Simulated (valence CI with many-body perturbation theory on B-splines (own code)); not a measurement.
# Basis-set convergence for Fr LXXXI

Computed by configuration interaction combined with many-body perturbation theory (CI+MBPT): five valence electrons over a frozen Dirac-Fock core [He], radial functions for each j: 9 s, 9 p, 8 d, 6 f, 3 g, 1 h, with the one-electron correlation potential Σ1, the two-electron term Σ2, the three-electron term Σ3, Breit, model QED; selected CI, second order for the rest, scaled by the run's own slope (own B-spline code, finite nucleus).

No measured spectrum was set against this ion. As an estimate, large intervals hold to a few tenths of a per cent, small ones and those within an open d or f shell to about a per cent. Among the levels kept, up to 2700 cm⁻¹ of a level comes from second order outside the variational space, and about a tenth of that is noise between levels of different J, which matters for small intervals.

The reference run has the lowest level (2s^2 2p1/2^2 2p3/2) J=3/2 and an ionisation energy of 23576.2 eV. Its largest variational space holds 20000 state functions.

Levels are named by their leading jj configuration (3d3/2^4 stands for four electrons in 3d with j = 3/2), which in mixed levels can hold well under half, so a name can repeat and another be missing. Letters in brackets count levels of one name in rising energy.

Changed runs:
A. basis 6 s, 6 p, 5 d, 3 f, 1 g
B. basis 5 s, 5 p, 4 d, 2 f

Excitation energies of the reference run in × 10³ cm⁻¹, and shifts in cm⁻¹:

```
                       Level  Reference       A       B
  (2s^2 2p1/2 2p3/2^2) J=3/2      24171    +296     -52
  (2s^2 2p1/2 2p3/2^2) J=5/2      24349    +529    +485
  (2s^2 2p1/2 2p3/2^2) J=1/2      24916    +282    +283
  (2s 2p1/2^2 2p3/2^2) J=5/2      27824    +162    -435
  (2s 2p1/2^2 2p3/2^2) J=1/2      28909     -11    -373
  (2s 2p1/2^2 2p3/2^2) J=3/2      28918    +223    +2.8
        (2s^2 2p3/2^3) J=3/2      49166    +529    +248
(2s 2p1/2 2p3/2^3) J=3/2 [a]      52296    +195    -609
    (2s 2p1/2 2p3/2^3) J=5/2      52648    +603    +118
    (2s 2p1/2 2p3/2^3) J=1/2      53368    +440     -14
(2s 2p1/2 2p3/2^3) J=3/2 [b]      53409    +552    +290
     (2p1/2^2 2p3/2^3) J=3/2      57440    +2.1    -636
      Ionisation energy (eV)    23576.2  +0.011  -0.082
```

Timing: 3 timed runs behind this needed 15 to 29 s of wall time each, on one thread of Arm Neoverse V1. The hosts were shared, so the times are rough.
